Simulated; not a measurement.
input.yaml

```yaml
crystal:
  periodic: [false, false, false]
  atoms:
    - { symbol: B, position_ang: [-0.4373, 1.3585, -0.0068] }
    - { symbol: C, position_ang: [0.259, 0.0289, -0.0457] }
    - { symbol: "N", position_ang: [1.5108, 0.0151, -0.2426] }
    - { symbol: "N", position_ang: [-0.3883, -1.1771, 0.1293] }
    - { symbol: H, position_ang: [-1.6528, 1.433, 0.1305] }
    - { symbol: H, position_ang: [1.67456, 1.03582, -0.35621] }
    - { symbol: H, position_ang: [2.1083, -0.8792, -0.2491] }
    - { symbol: H, position_ang: [-1.4576, -1.1613, 0.275] }
    - { symbol: H, position_ang: [0.0338, -2.0918, 0.159] }
basis:
  gaussian: { orbitals: def2-SVP }
hamiltonian:
  xc: { name: BHLYP }
  dispersion: d4
relax:
  f_tol: 0.02
  max_steps: 50
```

Command:

```bash
$ dft run input.yaml --threads 1 --pin off --max-ram 2048MiB --backend cpu --events-out ev --progress --plain --runs-dir out
```

Hardware: 1 thread of Arm Neoverse V1 (shared host).

Problem. Roughly how long does this run take, and how much memory?

Solution. 40 s, with a peak of 0.15 GiB, for 13 ionic steps.
